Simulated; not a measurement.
Spin polarisation of the 5f13 shell in Md+. Start: [Rn] 5f(up 6.5, down 6.5) 7s(up 0.5, down 0.5); electrons of 5f are moved from spin down to spin up, other shells keep equal spins. Calculated with a radial shooting solver on a logarithmic mesh with Libxc functionals: scalar-relativistic Kohn-Sham, r2SCAN, spin-polarised, spherical densities, finite nucleus; meta-GGA in the generalised Kohn-Sham scheme; Fermi nuclear charge, rms radius of each element as measured or else 0.836 A^(1/3) + 0.57 fm.

moment (Bohr magnetons)  E - E(0) (eV)  e(5f up) (eV)  e(5f down) (eV)  7s down minus up (eV)
0                                0.000        -12.467          -12.467                  0.000
0.25                            -0.012        -12.565          -12.367                  0.013
0.5                             -0.049        -12.662          -12.267                  0.027
0.75                            -0.111        -12.757          -12.165                  0.040
1                               -0.197        -12.851          -12.062                  0.054

At moment 1 the spin-polarisation energy is -0.197 eV and the 5f exchange splitting 0.789 eV, that is 0.789 eV per Bohr magneton; E = -I m^2/4 would give I = 0.789 eV.

Timing: 5 timed runs behind this took 0.45 to 0.48 s of wall time each (median 0.46 s), on one thread (processor not recorded).
